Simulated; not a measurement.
Values are calculated unless marked as measured or tabulated.
All-electron atom: Cm LXXI in [Ar] 3d8 (the NIST ground configuration).

Level of theory: Dirac Kohn-Sham, PBE, spin-unpolarised, spherical densities, finite nucleus; open shells fill j = l - 1/2 first; Fermi nuclear charge, rms radius 5.8153 fm (a radial shooting solver on a logarithmic mesh with Libxc functionals).

Energy parts (eV):
part                       energy
total                  -719112.71
kinetic                 927327.38
electron-nucleus      -1732832.21
Hartree                  95238.10
exchange-correlation     -8845.98

Orbitals (lengths in bohr, moments of r in powers of bohr):
orbital,occ.,eigenvalue (eV),<r>,<r^4>,small-component weight
1s1/2,2,-133417.6,0.01281,1.559e-07,1.41e-01
2s1/2,2,-29299.69,0.05272,0.00002034,3.37e-02
2p1/2,2,-28529.22,0.04238,0.00001141,3.38e-02
2p3/2,4,-23752.83,0.05306,0.00002305,2.82e-02
3s1/2,2,-10808.03,0.1343,0.0006470,1.23e-02
3p1/2,2,-10473.36,0.1253,0.0005348,1.22e-02
3p3/2,4,-9283.944,0.1427,0.0008584,1.07e-02
3d3/2,4,-8787.742,0.1221,0.0005135,1.04e-02
3d5/2,4,-8544.939,0.1272,0.0005860,1.01e-02

The highest occupied level is 3d5/2 at -8544.9 eV. For comparison, the ionisation energy in NIST's Atomic Spectra Database is 8620 eV (theoretical). In exact Kohn-Sham theory the highest level is minus the ionisation energy, but local and semilocal functionals leave it too shallow, through self-interaction and a potential that decays too fast; potentials with the right tail come closer. The electron density at the nucleus is 8.581e+06 e/bohr^3. Summed over all electrons, <r^2> = 0.3427 bohr^2, which gives a Langevin (diamagnetic) susceptibility term of -0.271 x 10^-6 cm^3/mol.

Beside tabulated values, note that spin-unpolarised runs miss the spin-polarisation part of the exchange energy of open shells.

The run behind this took 0.06 s of wall time on one thread (processor not recorded).
